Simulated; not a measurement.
Reactions of CH₆B₂, SMILES `BBC`.

Computed with an electronic-structure code on PBE0-D4/def2-TZVP structures; ΔE is electronic, products minus reactants. CBS: MP2 limit from def2 TZ/QZ plus the TZ coupled-cluster correction, frozen cores. This one scheme is used for every species. Double bonds are as drawn, so ΔE can hold a change between cis and trans. def2 core potentials past Kr. For I outer-core shells are correlated without core-valence functions, which leaves a few kJ/mol of doubt a bond. Each species was taken in one conformer, which may not be the lowest. Close contacts that the SMILES don't draw, and that count in the energies: I···B 2.66 Å in `BB(C)I`; Cl···B 2.17 Å in `C[SiH2]BCCl`.

Q: Order these by ΔE at CCSD(T)/CBS, lowest first. (An estimate is asked.)
A. `BBC` + `C[SiH](O)[SiH2]O` → `BB(C)O` + `C[SiH](O)[SiH3]`
B. `BBC` + `C[SiH2]BCCl` → `BB(C)CCl` + `B[SiH2]C`
C. `BBC` + `[AlH2][SH]` → `B[S][AlH2]` + `BC`
D. `BBC` + `IB1C[SiH2]1` → `BB(C)I` + `B1C[SiH2]1`
E. `BBC` + `CC(N)[SiH2]N` → `CBBN` + `CC[SiH2]N`
F. `BBC` + H₂O → `BBO` + CH₄
G. `BBC` + `CO[SiH](O)[SiH2]O` → `B[SiH](O)OC` + `CB[SiH2]O`
H. `BBC` + `F/C=C(\F)Cl` → `B/C=C(\F)Cl` + `CBF`

A: H (-73.7 kcal/mol), E (-49.1 kcal/mol), F (-29.8 kcal/mol), C (-21.4 kcal/mol), A (-10.7 kcal/mol), D (-5.5 kcal/mol), B (+2.7 kcal/mol), G (+6.0 kcal/mol).

Largest T1 diagnostic: 0.014, for `B1C[SiH2]1`.

Wall-clock times of runs on species here (3 to 15 atoms): PBE0-D4/def2-TZVP relaxation (25 runs), 0.8 s to 1.7 min each on 2 to 4 threads, plus one NVIDIA H100 GPU for one of the runs; PBE0-D4/def2-TZVP vibrational analysis (20 runs), 0.8 s to 3.1 min each on 2 to 4 threads. They ran on various AMD EPYC, Arm Neoverse and Intel Xeon processors (where recorded). Some hosts and some GPUs were shared, and the program was a development build.
